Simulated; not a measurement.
The numbers below are computed, except where a source is named.
Tb4+, configuration [Xe] 4f7. Code: a radial shooting solver on a logarithmic mesh with Libxc functionals. Model: Dirac Kohn-Sham, exchange-only PBE, spin-unpolarised, spherical densities, finite nucleus; open shells fill j = l - 1/2 first; Fermi nuclear charge, rms radius 5.06 fm.

Spin-orbit splittings of the eigenvalues, e(l+1/2) - e(l-1/2), with zeta = 2 splitting/(2l+1) and mean radii in bohr:

shell  occ.  splitting (eV)  zeta (eV)  <r> j=l-1/2  <r> j=l+1/2
2p        6           746.5      497.7      0.07590      0.08285
3p        6           154.1      102.7       0.2286       0.2419
3d       10           33.60      13.44       0.2141       0.2182
4p        6           34.61      23.07       0.5509       0.5805
4d       10           6.305      2.522       0.6126       0.6229
4f        7          0.9117     0.2605       0.7791       0.7879
5p        6           5.283      3.522        1.399        1.479
5d        0          0.5837     0.2335        1.945        1.976
6p        0           1.127     0.7514        3.174        3.297

Time and hardware: the run behind this took 0.22 s of wall time on one thread (processor not recorded).
